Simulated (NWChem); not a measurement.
```tsv
	SMILES	formula	geometry optimised at
A	[Br][Ba][Br]	BaBr2	PBE0/def2-SVP
B	[OH][Sn]([OH])([OH])[Cl]	SnH3O3Cl	PBE-D3(BJ)/def2-SVP
C	[OH][Sb]([OH])[OH]	SbH3O3	PBE0/def2-SVP
D	[AlH]	AlH, singlet	PBE0/def2-SVP
```

Task: Rank by lowest singlet excitation energy, lowest first, as NWChem gives it at PBE/def2-SVP, TDA; def2 core potentials past Kr. Flexible species stand in one conformer each, which need not be the lowest.

Result: D (2.91 eV), A (3.24 eV), B (4.11 eV), C (5.28 eV)
